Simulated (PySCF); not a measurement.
**Polarisability and C₆ of Cm⁵⁵⁺ (curium, charge +55)**

[Kr] 4d5, high-spin 6S determinant. Calculation: PySCF 2.14, in an even-tempered Gaussian basis (18 s from 7.7 bohr⁻², ratio 2.5; 14 p from 10 bohr⁻², ratio 2.5; 8 d from 10 bohr⁻², ratio 2.5; 4 f from 45 bohr⁻², ratio 2.7; 3 g from 67 bohr⁻², ratio 2.7); the spin-free X2C one-electron Hamiltonian (Gaussian nucleus). Coupled (time-dependent) response in atomic units; α is the mean over directions.

```csv
method,mean α (bohr³),C₆ (like pair),S(−4)
PBE0,0.009607,0.001660,2.806e-05
```

S(−4) is the Cauchy moment in α(ω) = α(0) + S(−4) ω² + …

α(iu) at PBE0:

```
u (hartree)  α(iu) (bohr³)
          0       0.009606
       2.00       0.009496
       4.00       0.009184
       8.00       0.008168
       12.0       0.007001
       16.0       0.005949
       20.0       0.005086
       30.0       0.003627
       40.0       0.002777
       60.0       0.001871
        100       0.001110
```

A single London oscillator, α(iu) = α/(1 + u²/ω²), gives C₆ = (3/4) ω α². Matching the computed C₆ needs ω = 4 × 0.001660 / (3 × 0.009607²) = 24.0 hartree.

For an ion, C₆ is the dispersion term alone; charge-induced terms of lower order in 1/R come first.

Spin-orbit coupling, which splits the p, d and f shells strongly at this Z, is absent. Spin-orbit coupling is strong in this species (close to jj coupling), so the high-spin LS determinant is a model state, not a physical level.
